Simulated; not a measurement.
All-electron atom: Os4+ in [Xe] 4f14 5d4 (the NIST ground configuration). All-electron calculation, scalar-relativistic Kohn-Sham, SCAN, spin-unpolarised, spherical densities, finite nucleus; meta-GGA in the generalised Kohn-Sham scheme; Fermi nuclear charge, rms radius 5.4126 fm. Program: a radial shooting solver on a logarithmic mesh with Libxc functionals.

Normalised radial functions P(r) = r R(r), r in bohr:

r	4p	5d
0.003154	0.0334	0.0001
0.004819	0.0664	0.0005
0.007364	0.1288	0.0014
0.01134	0.2412	0.0045
0.01733	0.4117	0.0131
0.02649	0.6100	0.0358
0.04047	0.6908	0.0876
0.06185	0.3805	0.1795
0.09526	-0.4412	0.2763
0.1456	-1.0054	0.2313
0.2224	-0.1431	-0.0846
0.3399	1.4353	-0.4160
0.5194	1.5243	-0.2095
0.8	0.5286	0.4851
1.222	0.0603	0.8978
1.868	0.0016	0.6929
2.854	0.0000	0.2541
4.362	0.0000	0.0341

4p: eigenvalue -525.77 eV, 2 radial nodes at r = 0.0773, 0.231 bohr, <r> = 0.459 bohr, 90 % of the charge inside 0.666 bohr. 5d: eigenvalue -48.130 eV, 2 radial nodes at r = 0.204, 0.599 bohr, <r> = 1.53 bohr, 90 % of the charge inside 2.29 bohr.

The run behind this took 0.12 s (wall time) on one thread (processor not recorded).
